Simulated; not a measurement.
C₃H₇Cl₂InO⁺, that is InCl2(OiPr) with one electron fewer. Total charge 1; doublet. Geometry PBE0-D4/def2-SVP, that of the neutral singlet; atoms count from 1.

```xyz
14

In    2.092   -1.344   -0.565
Cl    2.146   -2.755    1.295
Cl    3.922   -1.299   -1.992
O     0.515   -0.224   -0.987
C    -0.556   -0.046   -0.076
C    -1.597    0.796   -0.791
C    -0.079    0.595    1.217
H    -1.012   -1.027    0.171
H    -1.177    1.783   -1.041
H    -2.488    0.941   -0.161
H    -1.903    0.308   -1.726
H     0.646   -0.056    1.736
H     0.403    1.563    1.006
H    -0.913    0.768    1.914
```

In the def2 sets In takes a core potential; there is no spin–orbit coupling.

(1) Estimate the Mulliken populations from the PBE0/def2-TZVP orbitals of the program.

(2) Where does the spin sit?

(3) And the Mayer bond orders between heavy atoms (over 0.3)?

Results:

(1) 
```json
{"atom": "In1", "charge (e)": "0.99", "spin (α − β)": "-0.02"}
{"atom": "Cl2", "charge (e)": "-0.22", "spin (α − β)": "0.01"}
{"atom": "Cl3", "charge (e)": "-0.20", "spin (α − β)": "0.03"}
{"atom": "O4", "charge (e)": "-0.13", "spin (α − β)": "0.72"}
{"atom": "C5", "charge (e)": "0.00", "spin (α − β)": "0.00"}
{"atom": "C6", "charge (e)": "-0.34", "spin (α − β)": "0.00"}
{"atom": "C7", "charge (e)": "-0.40", "spin (α − β)": "0.11"}
{"atom": "H8", "charge (e)": "0.21", "spin (α − β)": "0.12"}
{"atom": "H9", "charge (e)": "0.17", "spin (α − β)": "0.01"}
{"atom": "H10", "charge (e)": "0.17", "spin (α − β)": "0.00"}
{"atom": "H11", "charge (e)": "0.18", "spin (α − β)": "0.01"}
{"atom": "H12", "charge (e)": "0.18", "spin (α − β)": "0.00"}
{"atom": "H13", "charge (e)": "0.19", "spin (α − β)": "0.01"}
{"atom": "H14", "charge (e)": "0.20", "spin (α − β)": "0.01"}
```
Mulliken values depend strongly on the basis.

(2) Summed by element: In -0.02, Cl 0.04, O 0.72, C 0.11, H 0.15, of 1 unpaired in all. Largest on single atoms: O4 0.72, H8 0.12, C7 0.11.

(3) In1–Cl2 1.12 (2.34 Å); In1–Cl3 1.14 (2.32 Å); In1–O4 0.62 (1.98 Å); O4–C5 1.03 (1.42 Å); C5–C6 1.04 (1.52 Å); C5–C7 0.92 (1.52 Å).
